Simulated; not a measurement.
`CC(C)(C)[NH][Ge]([F])([F])[F]` + H₂Se → `[F][Ge]([F])([F])[SeH]` + `CC(C)(C)N`  (ligand exchange at a Ge–N bond)

Isolated molecules relaxed with PBE0-D4/def2-TZVP; ΔE leaves out vibrations. CCSD(T)/CBS is the MP2 limit (def2-TZVPP, def2-QZVPP) plus CCSD(T) − MP2 in def2-TZVPP, frozen cores. DFT in def2-TZVPP. For Ge, Se outer-core shells are correlated without core-valence functions, which leaves a few kJ/mol of doubt a bond. Scalar relativity is left out up to krypton. Each species was taken in one conformer, which may not be the lowest.

`CC(C)(C)[NH][Ge]([F])([F])[F]`:

```xyz
19

C     0.602    1.268    0.931
C     0.484    0.160   -0.112
C     1.869   -0.268   -0.585
C    -0.343    0.641   -1.296
N    -0.167   -1.030    0.457
Ge   -1.930   -1.216    0.621
F    -2.244   -2.470    1.740
F    -2.807    0.159    1.156
F    -2.715   -1.644   -0.835
H     1.176    0.924    1.796
H    -0.386    1.579    1.279
H     1.111    2.142    0.517
H     2.464   -0.647    0.251
H     2.405    0.579   -1.018
H     1.791   -1.056   -1.335
H    -1.336    0.979   -0.980
H    -0.463   -0.150   -2.038
H     0.145    1.493   -1.773
H     0.345   -1.443    1.224
```

H₂Se:

Z-matrix (Å, degrees):
```
Se
H 1 1.467
H 1 1.467 2 91.2
```

`[F][Ge]([F])([F])[SeH]`:

```xyz
6

F     0.698   -0.239   -1.696
Ge    0.305   -0.388   -0.039
F     1.654    0.272    0.778
F     0.278   -2.059    0.316
Se   -1.711    0.551    0.546
H    -1.225    1.863    0.094
```

`CC(C)(C)N`:

Z-matrix (Å, degrees):
```
C
C 1 1.523
H 1 1.092 2 111.0
H 1 1.092 2 110.3 3 -120.7
H 1 1.094 2 110.8 3 119.7
C 2 1.523 1 110.0 3 61.6
C 2 1.530 1 109.8 3 -59.2
N 2 1.464 1 107.4 3 178.2
H 6 1.092 2 110.3 1 59.1
H 6 1.094 2 110.8 1 178.8
H 6 1.092 2 111.0 1 -61.6
H 7 1.094 2 110.6 1 -179.3
H 7 1.094 2 111.7 1 60.5
H 7 1.094 2 110.6 1 -59.7
H 8 1.014 2 110.0 1 179.4
H 8 1.014 2 110.0 1 62.3
```

CCSD(T)/CBS gives -20.5 kJ/mol.

Task: Another level gave -19.0 kJ/mol. Which?
A. SCS-MP2/def2-TZVPP
B. PBE-D4/def2-TZVPP
C. r2SCAN0-D4/def2-TZVPP
D. BLYP/def2-TZVPP

Result: A. SCS-MP2/def2-TZVPP -19.0, r2SCAN0-D4 -25.9, PBE-D4 -34.9, BLYP -42.7 kJ/mol.

Largest T1 diagnostic among the species: 0.012.

Leaving LDA and LC-ωPBE aside and taking each functional with its dispersion term where it has one, the values, not all of them listed here, spread over 14.1 kJ/mol, from PBE-D4 to CAM-B3LYP-D4. LDA lies +16.5 kJ/mol from PBE without D4. In def2-TZVPP, CCSD(T) changes the Hartree–Fock value by +8.1 kJ/mol (the triples alone add +0.3 kJ/mol) and MP2 changes it by +5.8 kJ/mol. From BLYP to BHLYP (50 % exact exchange), in def2-TZVPP and without D4, ΔE moves by +13.0 kJ/mol.

CCSD(T)/CBS has its own doubt, a few kJ/mol and more with outer-core shells, so smaller differences from it don't rank the levels.

Wall-clock times of runs on species here (3 to 19 atoms): LC-wPBE/def2-TZVPP single point (3 runs), 0.72 to 2.8 s each on 2 to 4 threads, plus one NVIDIA H100 GPU for one of the runs; PBE0-D4/def2-TZVPP single point (4 runs), 0.56 to 6.5 s each on 2 to 4 threads, plus one NVIDIA H100 GPU for one of the runs; CAM-B3LYP-D4/def2-TZVPP single point (4 runs), 0.98 to 7 s each on 2 to 4 threads, plus one NVIDIA H100 GPU for one of the runs; CCSD(T)/def2-QZVPP single point, 7.5 s on 2 threads; PBE0-D4/def2-TZVP relaxation (4 runs), 3.7 to 34 s each on 2 to 4 threads, plus one NVIDIA H100 GPU for one of the runs; CCSD(T)/def2-TZVPP single point (4 runs), 1.4 s to 10 min each on 2 to 4 threads, plus one NVIDIA H100 GPU for one of the runs. They ran on AMD EPYC 7R13 or Arm Neoverse V2 (where recorded). Some hosts and some GPUs were shared with other jobs. The program was a development build.
